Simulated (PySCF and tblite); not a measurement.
Results of a calculation; reference values are marked as such.
5 constitutional isomers of C3H5FSi:

```csv
isomer,SMILES
A,[F:1][C:2]1=[CH:3][SiH2:4][CH2:5]1
B,[CH:1]#[C:2][C@H:3]([F:4])[SiH3:5]
C,[F:1][SiH2:2][CH:3]1[CH:4]=[CH:5]1
D,[F:1][C:2]1=[CH:3][C@@H:4]1[SiH3:5]
E,[F:1]/[CH:2]=[C:3]1/[CH2:4][SiH2:5]1
```

Each isomer is a Boltzmann average at 298.15 K over at most 6 conformers: GFN2-xTB geometries, energies TPSS/def2-TZVP (D3(BJ) added where defined), GIAO shieldings PBE0/pcSseg-1, GFN2-xTB thermal terms. Programs: PySCF with density fitting and tblite.

(1) What shifts does each isomer give (ppm)?

Unscaled ¹⁹F and ²⁹Si shifts at such levels can be off by tens of ppm; differences between conformers or isomers are more reliable. Shifts are unscaled: against experiment ¹³C can be off by 15 ppm or more and ¹H by 0.8 ppm.

Results:

(1) 
A: ¹H (against TMS): 4.74 (H3, 1H), 2.20 (H5, 2H). ¹³C (against TMS): 174.1 (C2), 107.0 (C3), 22.2 (C5). ¹⁹F (against CFCl3): -35.2 (F1). ²⁹Si (against TMS): -76.4 (Si4).

B: ¹H (against TMS): 5.60 (H3, 1H), 2.62 (H1, 1H). ¹³C (against TMS): 90.5 (C1), 84.6 (C2), 77.8 (C3). ¹⁹F (against CFCl3): -247.3 (F4). ²⁹Si (against TMS): -64.7 (Si5).

C: ¹H (against TMS): 7.22 (H4/H5, 2H), 0.71 (H3, 1H). ¹³C (against TMS): 116.0 (C4/C5), 4.0 (C3). ¹⁹F (against CFCl3): -221.3 (F1). ²⁹Si (against TMS): 0.2 (Si2).

D: ¹H (against TMS): 5.11 (H3, 1H), 2.01 (H4, 1H). ¹³C (against TMS): 162.5 (C2), 75.8 (C3), 21.5 (C4). ¹⁹F (against CFCl3): -139.7 (F1). ²⁹Si (against TMS): -65.7 (Si5).

E: ¹H (against TMS): 7.73 (H2, 1H), 1.30 (H4, 2H). ¹³C (against TMS): 162.7 (C2), 105.9 (C3), -1.5 (C4). ¹⁹F (against CFCl3): -86.7 (F1). ²⁹Si (against TMS): -148.8 (Si5). H not on carbon is left out.

Run time: the calculation behind this (10 atoms in its input) needed 3.1 min on one thread of Arm Neoverse V1, with a peak memory of 0.61 GiB. The host was shared with other jobs.
